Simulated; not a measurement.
Reactions of CH$_{6}$N$_{2}$SeSi (`N=C(N)[Se][SiH3]`).

Isolated molecules relaxed with PBE0-D4/def2-TZVP; ΔE leaves out vibrations. CCSD(T)/CBS adds triple-zeta CCSD(T) − MP2 to the extrapolated MP2 energy (def2 sets, frozen cores). This one scheme is used for every species. Functionals use def2-TZVPP. Elements past krypton have def2 core potentials. For Ga, In, Se outer-core shells are correlated without core-valence functions, which leaves a few kJ/mol of doubt a bond. Scalar relativity is left out up to krypton. Each species was taken in one conformer, which may not be the lowest.

```
                                                                     reaction  r2SCAN-D4 (kcal/mol)  HF/CBS(def2) (kcal/mol)  CCSD(T)/CBS(def2) (kcal/mol)
    `N=C(N)[Se][SiH3]` + `[Cl][GaH][Cl]` → `[SiH3][Se][GaH][Cl]` + `N=C(N)Cl`                   3.3                      4.4                           3.6
               `N=C(N)[Se][SiH3]` + `C=CCF` → `FC/C=C/[SiH3]` + `N=C(N)[SeH]`                  14.2                     13.3                          14.8
  `N=C(N)[Se][SiH3]` + `CO[SiH](O)Cl` → `CO[Si](O)([SiH3])Cl` + `N=C(N)[SeH]`                  15.2                     17.9                          16.5
      `N=C(N)[Se][SiH3]` + `F[CH2][InH2]` → `FC[Se][SiH3]` + `N=[C](N)[InH2]`                   0.6                     -2.4                          -1.0
             `N=C(N)[Se][SiH3]` + `[SiH3]P` → `[SiH3]P[SiH3]` + `N=C(N)[SeH]`                   7.5                      9.2                           8.3
    `N=C(N)[Se][SiH3]` + `C[Se][InH2]` → `C[Se][Se][SiH3]` + `N=[C](N)[InH2]`                  23.6                     21.9                          21.9
       `N=C(N)[Se][SiH3]` + `C=C[SiH3]` → `C=C([SiH3])[SiH3]` + `N=C(N)[SeH]`                  14.1                     13.9                          14.2
                       `N=C(N)[Se][SiH3]` + `BO` → `N=C(N)BO` + `[SiH3][SeH]`                  -7.4                    -12.2                          -8.4
`N=C(N)[Se][SiH3]` + `N[SiH2][InH2]` → `N[SiH2][Se][SiH3]` + `N=[C](N)[InH2]`                 -14.3                    -17.5                         -16.6
                         `N=C(N)[Se][SiH3]` + H₂O → `O[SiH3]` + `N=C(N)[SeH]`                  -5.2                    -11.2                          -4.2
```

Largest T1 diagnostic: 0.015, for `N=[C](N)[InH2]`.

Wall times of runs on species here (3 to 13 atoms): PBE0-D4/def2-TZVPP single point (25 runs), 0.2 to 14 s each on 2 to 4 threads, plus one NVIDIA H100 GPU for one of the runs; r2SCAN-D4/def2-TZVPP single point (25 runs), 0.45 to 18 s each on 2 to 4 threads, plus one NVIDIA H100 GPU for one of the runs; PBE0-D4/def2-TZVP relaxation (25 runs), 0.8 s to 6.5 min each on 2 to 4 threads, plus one NVIDIA H100 GPU for 4 of the runs; PBE0-D4/def2-TZVP vibrational analysis (18 runs), 0.8 s to 7.5 min each on 2 to 4 threads, plus one NVIDIA H100 GPU for one of the runs. They ran on various AMD EPYC, Arm Neoverse and Intel Xeon processors (where recorded). Some hosts and some GPUs were shared with other jobs. The program was a development build.
